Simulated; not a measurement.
Isoelectronic series with 23 electrons, each ion in its NIST ground configuration. Method: scalar-relativistic Kohn-Sham, BLYP, spin-polarised, spherical densities, point nucleus; open shells are filled with parallel spins first (spin-orbit coupling, left out, can overturn this in heavy ions); computed with a radial shooting solver on a logarithmic mesh with Libxc functionals. Total energies (hartree) and orbital eigenvalues (hartree) (* marks an orbital that is empty in some or all of the ions):

| ion | configuration | E (hartree) | 3d down* | 4s up* | 3d up | 3p down | 3p up |
|---|---|---|---|---|---|---|---|
| V | [Ar] 3d3 4s2 | -949.35026 | -0.13177 | -0.17609 | -0.21299 | -1.54352 | -1.64194 |
| Fe3+ | [Ar] 3d5 | -1270.83977 | -1.46016 | -1.17518 | -1.65321 | -3.41796 | -3.62823 |
| Cu6+ | [Ar] 3d5 | -1643.81015 | -4.30827 | -2.95136 | -4.58380 | -6.90347 | -7.17751 |
| Ge9+ | [Ar] 3d5 | -2068.28863 | -8.25757 | -5.35689 | -8.60802 | -11.49285 | -11.82285 |
| Br12+ | [Ar] 3d5 | -2544.69976 | -13.25589 | -8.36959 | -13.67804 | -17.14156 | -17.52419 |
| Sr15+ | [Ar] 3d5 | -3073.60729 | -19.28417 | -11.98384 | -19.77630 | -23.83783 | -24.27137 |
| Nb18+ | [Ar] 3d5 | -3655.67784 | -26.33373 | -16.20041 | -26.89483 | -31.57991 | -32.06346 |
| Ru21+ | [Ar] 3d5 | -4291.67247 | -34.40052 | -21.02343 | -35.02992 | -40.37070 | -40.90377 |
| Ag24+ | [Ar] 3d5 | -4982.44688 | -43.48290 | -26.45926 | -44.18017 | -50.21578 | -50.79815 |
| Sn27+ | [Ar] 3d5 | -5728.95543 | -53.58076 | -32.51604 | -54.34559 | -61.12259 | -61.75423 |
| I30+ | [Ar] 3d5 | -6532.25765 | -64.69498 | -39.20351 | -65.52716 | -73.10007 | -73.78109 |
| Ba33+ | [Ar] 3d5 | -7393.5268 | -76.82720 | -46.53291 | -77.72659 | -86.15845 | -86.88903 |
| Pr36+ | [Ar] 3d5 | -8314.0603 | -89.97964 | -54.51708 | -90.94616 | -100.3091 | -101.0895 |
| Sm39+ | [Ar] 3d5 | -9295.2926 | -104.1550 | -63.17051 | -105.1886 | -115.5645 | -116.3952 |
| Tb42+ | [Ar] 3d5 | -10338.8103 | -119.3565 | -72.50950 | -120.4571 | -131.9384 | -132.8196 |
| Er45+ | [Ar] 3d5 | -11446.3701 | -135.5876 | -82.55231 | -136.7553 | -149.4454 | -150.3776 |
| Lu48+ | [Ar] 3d5 | -12619.9213 | -152.8522 | -93.31942 | -154.0870 | -168.1013 | -169.0851 |
| W51+ | [Ar] 3d5 | -13861.6313 | -171.1544 | -104.8338 | -172.4564 | -187.9230 | -188.9589 |
| Ir54+ | [Ar] 3d5 | -15173.9182 | -190.4989 | -117.1213 | -191.8681 | -208.9288 | -210.0174 |
| Hg57+ | [Ar] 3d5 | -16559.4901 | -210.8905 | -130.2109 | -212.3270 | -231.1379 | -232.2798 |
| Bi60+ | [Ar] 3d5 | -18021.3931 | -232.3342 | -144.1356 | -233.8381 | -254.5708 | -255.7667 |
| Rn63+ | [Ar] 3d5 | -19563.0722 | -254.8355 | -158.9326 | -256.4069 | -279.2494 | -280.5000 |
| Ac66+ | [Ar] 3d5 | -21188.4478 | -278.3999 | -174.6446 | -280.0390 | -305.1967 | -306.5028 |
| U69+ | [Ar] 3d5 | -22902.0137 | -303.0334 | -191.3205 | -304.7402 | -332.4372 | -333.7996 |

Run times: 24 timed runs behind this needed 0.11 to 0.12 s of wall time each (median 0.11 s), on one thread (processor not recorded).
